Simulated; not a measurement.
A relaxation, step by step

C$_{5}$H$_{12}$Ga, doublet, PBE0-D4/def2-TZVP. Settings:

```yaml
hamiltonian: {xc: pbe0, dispersion: d4}
relax: {f_tol: 0.005, max_steps: 200}
```

Start, a step off a saddle point along its unstable mode:

```
18
angstrom
H 1.3986 -0.9611 -0.6783
C 1.6456 0.2921 0.4172
Ga -0.1659 0.9587 0.5727
C -1.3561 0.1762 1.9327
C -0.7716 2.4207 -0.5959
C 1.2137 -1.7476 -1.2949
C 0.0541 -2.4098 -1.1882
H 2.0868 -0.3437 1.1829
H 2.3917 0.8025 -0.1893
H -1.0648 -0.8391 2.2072
H -2.3944 0.1688 1.5934
H -1.3197 0.7862 2.8412
H -1.3888 2.0000 -1.3961
H 0.0543 2.9613 -1.0610
H -1.3960 3.1312 -0.0487
H 1.9433 -2.0386 -2.0770
H -0.2813 -3.2454 -1.8073
H -0.6495 -2.1121 -0.4107
```

| step | energy less the last (meV) | largest force component (eV/Å) |
| --- | --- | --- |
| 1 | 761.9 | 4.115 |
| 5 | 209.5 | 0.299 |
| 9 | 185.9 | 0.469 |
| 13 | 136.1 | 0.376 |
| 17 | 50.4 | 0.254 |
| 21 | 8.8 | 0.090 |
| 25 | 5.2 | 0.052 |
| 29 | 3.6 | 0.091 |
| 33 | 2.3 | 0.040 |
| 37 | 1.7 | 0.015 |
| 41 | 1.3 | 0.060 |
| 45 | 0.6 | 0.034 |
| 49 (rejected trial) | 0.6 | 0.054 |
| 53 | 0.0 | 0.016 |
| 56 | 0.0 | 0.003 |

Step 29, positions (Å) and forces (eV/Å):

```csv
atom,x,y,z,Fx,Fy,Fz
H1,1.818,-1.701,-0.770,-0.047,0.015,-0.028
C2,1.895,0.763,0.972,0.020,-0.025,-0.021
Ga3,0.009,0.622,0.470,-0.011,0.006,0.009
C4,-1.234,-0.224,1.762,0.008,-0.004,-0.014
C5,-0.669,1.758,-1.003,-0.004,0.010,-0.021
C6,0.927,-1.343,-1.275,-0.088,-0.021,0.015
C7,-0.289,-1.780,-0.944,0.091,0.040,-0.017
H8,2.328,0.258,1.834,-0.007,0.015,-0.002
H9,2.628,1.339,0.408,-0.013,0.001,0.015
H10,-0.772,-1.066,2.282,-0.001,0.003,0.001
H11,-2.156,-0.568,1.290,0.002,0.002,0.003
H12,-1.511,0.516,2.520,0.000,0.001,0.004
H13,-1.522,1.303,-1.513,0.015,0.011,0.011
H14,0.102,1.976,-1.746,-0.018,-0.005,0.019
H15,-1.011,2.716,-0.598,0.006,-0.014,-0.008
H16,1.074,-0.626,-2.078,-0.012,-0.053,0.058
H17,-1.179,-1.433,-1.460,0.052,-0.020,0.023
H18,-0.435,-2.509,-0.152,0.009,0.037,-0.047
```

Last step (56):

```xyz
18
angstrom
H 1.6569 -1.9235 -0.3840
C 1.8782 0.8444 0.8929
Ga -0.0201 0.6261 0.4651
C -1.1657 -0.2784 1.8029
C -0.7724 1.7369 -0.9909
C 1.0004 -1.4377 -1.0966
C -0.3108 -1.6684 -1.1110
H 2.3589 0.3824 1.7536
H 2.5644 1.4474 0.3005
H -0.6681 -1.1496 2.2356
H -2.1233 -0.5956 1.3848
H -1.3785 0.4140 2.6234
H -1.7659 1.4029 -1.2973
H -0.1222 1.7441 -1.8693
H -0.8647 2.7731 -0.6514
H 1.4696 -0.7753 -1.8155
H -0.9615 -1.1961 -1.8385
H -0.7752 -2.3465 -0.4042
```

The run took 2.2 min on 4 CPU threads of an AMD EPYC 7R13 and a share of one NVIDIA H100 (shared host), with 1 GiB of host memory at its peak.
